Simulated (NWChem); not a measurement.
```tsv
	SMILES	formula	geometry optimised at
A	[F][Ti]([F])([F])[Cl]	TiClF3	PBE0/def2-SVP
B	FC(F)(F)Cl	CClF3	PBE0/def2-SVP
C	[O]=[Sn]	SnO, singlet	PBE0-D3(BJ)/def2-TZVP
D	[F][Zr]([F])([F])[Cl]	ZrClF3	PBE0/def2-SVP
```

Task: Rank by static isotropic polarisability, lowest first, as NWChem gives it at CAM-B3LYP/def2-SVPD; def2 core potentials past Kr.

Result: B (30.9 bohr³), C (40.4 bohr³), A (47.0 bohr³), D (49.4 bohr³)
